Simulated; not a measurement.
Results of a calculation; reference values are marked as such.
Isoelectronic series with 20 electrons, each ion in its NIST ground configuration. Code: a radial shooting solver on a logarithmic mesh with Libxc functionals. Model: Dirac Kohn-Sham, PBEsol, spin-unpolarised, spherical densities, point nucleus; open shells fill j = l - 1/2 first. Total energies (hartree) and mean radii <r> (bohr) (* marks an orbital that is empty in some or all of the ions):

ion    configuration  E (hartree)  4s1/2*   3p3/2    3p1/2
Ca          [Ar] 4s2   -679.47283   4.011   1.275    1.267
Mn5+        [Ar] 3d2  -1150.63125   1.998  0.8539   0.8468
Zn10+       [Ar] 3d2  -1755.12366   1.356  0.6301   0.6233
Br15+       [Ar] 3d2  -2494.42224   1.038  0.5002   0.4932
Zr20+       [Ar] 3d2  -3371.22831  0.8424  0.4149   0.4075
Rh25+       [Ar] 3d2  -4388.95272  0.7087  0.3544   0.3464
Sn30+       [Ar] 3d2  -5551.74788  0.6110  0.3092   0.3006
Cs35+       [Ar] 3d2   -6864.6018  0.5361  0.2740   0.2648
Nd40+       [Ar] 3d2   -8333.4748  0.4767  0.2459   0.2359
Tb45+       [Ar] 3d2   -9965.4845  0.4283  0.2228   0.2121
Yb50+       [Ar] 3d2  -11769.1525  0.3879  0.2036   0.1921
Re55+       [Ar] 3d2  -13754.7382  0.3537  0.1872   0.1749
Hg60+       [Ar] 3d2  -15934.6959  0.3242  0.1731   0.1599
At65+       [Ar] 3d2  -18324.3175  0.2984  0.1609   0.1468
Th70+       [Ar] 3d2  -20942.6572  0.2755  0.1502   0.1350
Am75+       [Ar] 3d2  -23813.9092  0.2551  0.1406   0.1244
Fm80+       [Ar] 3d2  -26969.5422  0.2366  0.1321   0.1147
Db85+       [Ar] 3d2  -30451.7728  0.2197  0.1245   0.1058
Ds90+       [Ar] 3d2  -34319.5835  0.2040  0.1176  0.09738

Time and hardware: 19 timed runs behind this needed 0.07 to 0.08 s of wall time each (median 0.08 s), on one thread (processor not recorded).
